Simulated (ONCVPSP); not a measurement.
Building the ONCV potential for In (Z = 49) (LDA (Perdew-Zunger), scalar-relativistic).

ONCVPSP 4.0.1 input, shortened (lines: element, Z, core and valence counts, functional; n l f; lmax; l rc ep ncon nbas qcut; lloc lpopt rc5 dvloc0; l nproj debl; icmod fcfact rcfact), LDA (Perdew-Zunger), scalar-relativistic:

```
  In 49.00    8    3        3      upf
    1    0    2.00
    2    0    2.00
    2    1    6.00
    3    0    2.00
    3    1    6.00
    3    2   10.00
    4    0    2.00
    4    1    6.00
    4    2   10.00
    5    0    1.75
    5    1    1.25
    2
    0    1.35    0.00    3    6    4.00
    1    2.25    0.00    3    7    3.70
    2    1.35    0.00    3    7   11.70
    0    5    1.35    0.00
    0    0    1.00
    1    2    3.30
    2    1    1.90
    0    0.00    0.00
```

All-electron outer shells of the reference configuration (LDA (Perdew-Zunger), scalar-relativistic, ld1.x):

```tsv
shell	level (eV)	outermost node (bohr)	outermost maximum (bohr)
4s	-119.90	0.41	0.77
4p	-78.48	0.42	0.82
4d	-19.13	0.40	0.94
5s	-8.75	1.02	2.13
5p	-2.89	1.14	2.81
```

Does this generation succeed?

No. ONCVPSP 4.0.1 stopped with "ERROR pspot: first pseudo wave function has node, program will stop": the optimised pseudo-wave of the first projector has a node, so the radial equation cannot be inverted for a potential. It happened in the s channel.

Cost: the ONCVPSP run behind this lasted 0.22 s of wall time on one thread (processor not recorded).
